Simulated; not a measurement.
Reaction (redistribution): `C[Si](C)(C)N` + `SC[TeH]` → `C[Si](C)(N)S` + `CC[TeH]`

Program: an electronic-structure code. Geometries: PBE0-D4/def2-TZVP. ΔE: electronic, gas phase. CCSD(T)/CBS adds triple-zeta CCSD(T) − MP2 to the extrapolated MP2 energy (def2 sets, frozen cores). Functionals use def2-TZVPP. Elements past krypton have def2 core potentials. For Te outer-core shells are correlated without core-valence functions, which leaves a few kJ/mol of doubt a bond. Each species was taken in one conformer, which may not be the lowest.

```
       species  PBE-D4 energy (Eh)
`C[Si](C)(C)N`          -464.94815
     `SC[TeH]`          -706.51113
`C[Si](C)(N)S`          -823.74226
     `CC[TeH]`          -347.74806
```

**Question.** Work out ΔE.

**Answer.** ΔE = (-823.74226) + (-347.74806) − (-464.94815) − (-706.51113) = -0.03104 Eh = -0.84 eV. CCSD(T)/CBS gives -0.87 eV.

Largest T1 diagnostic among the species: 0.011.

In def2-TZVPP, CCSD(T) changes the Hartree–Fock value by +0.05 eV (the triples alone add +0.01 eV) and MP2 changes it by +0.04 eV. From PBE to PBE0 (25 % exact exchange), in def2-TZVPP and without D4, ΔE moves by −0.04 eV.

Wall-clock times of runs on species here (7 to 16 atoms): PBE-D4/def2-TZVPP single point (4 runs), 1.9 to 3.6 s each; CCSD(T)/def2-TZVPP single point (4 runs), 68 s to 15 min each. They ran on 2 to 8 threads of Arm Neoverse V1 or Arm Neoverse V2 (where recorded). Some hosts were shared with other jobs. The program was a development build.
